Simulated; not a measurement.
Total energies of Ag(CO)(SiH3) (CH₃AgOSi) from the program at PBE-D4/def2-TZVP, gas phase (1 Eh = 27.2114 eV = 2625.5 kJ/mol). The reference geometry is relaxed at PBE0-D4/def2-SVP.

```xyz
7

Ag    0.599   -0.253    0.584
C     2.072   -0.878    1.986
O     2.856   -1.211    2.722
Si   -1.073    0.455   -1.025
H    -1.666    1.802   -0.719
H    -2.246   -0.481   -1.119
H    -0.543    0.566   -2.428
```

```tsv
state	geometry	energy (Eh)
charge 0 singlet	reference	-551.41403
charge 1 doublet	reference	-551.10020
charge 1 doublet	relaxed at PBE0-D4/def2-SVP	-551.11305
free Ag atom (doublet)	–	-146.98341
free C atom (triplet)	–	-37.79597
free O atom (triplet)	–	-75.00967
free Si atom (triplet)	–	-289.22285
free H atom (doublet)	–	-0.49962
```

In the def2 sets Ag takes a core potential; there is no spin–orbit coupling.

(1) Work out the vertical ionisation energy to the doublet.

(2) How much does the charge 1 doublet relax, and what is the adiabatic ionisation energy?

(3) What is the binding energy per atom against free atoms?

(1) E(charge 1 doublet) − E(charge 0 singlet) = -551.10020 − (-551.41403) = 0.31383 Eh = 8.54 eV. For comparison, −ε of the highest occupied level is 5.67 eV at this level, 2.87 eV less.

(2) Relaxation: -551.10020 − (-551.11305) = 0.01285 Eh = 0.35 eV. Adiabatic ionisation energy: 0.30098 Eh = 8.19 eV, without zero-point energy. 

(3) Atoms: 1 × (-146.98341) + 1 × (-37.79597) + 1 × (-75.00967) + 1 × (-289.22285) + 3 × (-0.49962) = -550.51076 Eh. Binding: -550.51076 − (-551.41403) = 0.90327 Eh = 24.58 eV, or 3.51 eV for each of 7 atoms (no zero-point energy, no counterpoise term).

Time and hardware: 3 timed runs behind this (PBE-D4/def2-TZVP single point; inputs of 7 atoms) took 1.4 to 2.1 s of wall time each, on 4 threads of Arm Neoverse V2. Launch command: `dft run in.yaml --threads 4 --pin off --events-out ev --progress --plain --max-ram 3916MiB`. The hosts were shared with other jobs. The program was a development build.
